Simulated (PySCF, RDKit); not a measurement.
The same groups moved round the core (n-butane trifluoromethyl+silyl). Isolated molecules, 0 K electronic values unless said otherwise. One relaxed conformer stands for each flexible species; it need not be the lowest. Strings in code marks are SMILES.

Quantity: electronic energy of isomers of C5H11F3Si relative to `C[C@@H](CC[SiH3])C(F)(F)F` (C–C–C–C torsion -64°, C–C–C–Si torsion -177°), in eV. Force-field values (RDKit) are differences of steric energies, which aren't made for comparing isomers with other bonds.

Level 1: B3LYP-D3(BJ)/def2-TZVP // B3LYP-D3(BJ)/def2-SVP (PySCF)
Level 2: PBE-D3(BJ)/def2-TZVP // B3LYP-D3(BJ)/def2-SVP (PySCF)
Level 3: B3LYP/LANL2DZ // B3LYP-D3(BJ)/def2-SVP (PySCF)
Level 4: MMFF94, relaxed from the DFT geometry (RDKit)

| species | level 1 | level 2 | level 3 | level 4 |
|---|---|---|---|---|
| `CC[C@@H](C[SiH3])C(F)(F)F` (C–C–C–C torsion 173°, C–C–C–Si torsion -63°) | 0.063 | 0.063 | 0.085 | -0.209 |
| `C[C@H]([C@@H](C)[SiH3])C(F)(F)F` (C–C–C–Si torsion 71°) | 0.123 | 0.123 | 0.199 | -0.077 |
| `CC[C@@H]([SiH3])CC(F)(F)F` (C–C–C–Si torsion -63°, Si–C–C–C torsion -64°) | 0.123 | 0.123 | 0.212 | -0.283 |
| `FC(F)(F)CCCC[SiH3]` | 0.002 | 0.000 | 0.002 | -0.308 |
| `C[C@@H]([SiH3])CCC(F)(F)F` (Si–C–C–C torsion -63°, C–C–C–C torsion -176°) | 0.066 | 0.063 | 0.129 | 0.013 |
| `CC[C@@](C)([SiH3])C(F)(F)F` (C–C–C–Si torsion 56°) | 0.133 | 0.128 | 0.213 | -1.57 |
| `C[C@@H]([SiH3])[C@H](C)C(F)(F)F` (Si–C–C–C torsion 66°) | 0.116 | 0.117 | 0.190 | -0.091 |
| `CCC[C@@H]([SiH3])C(F)(F)F` (C–C–C–C torsion 176°, C–C–C–Si torsion 59°) | 0.080 | 0.078 | 0.132 | -1.98 |
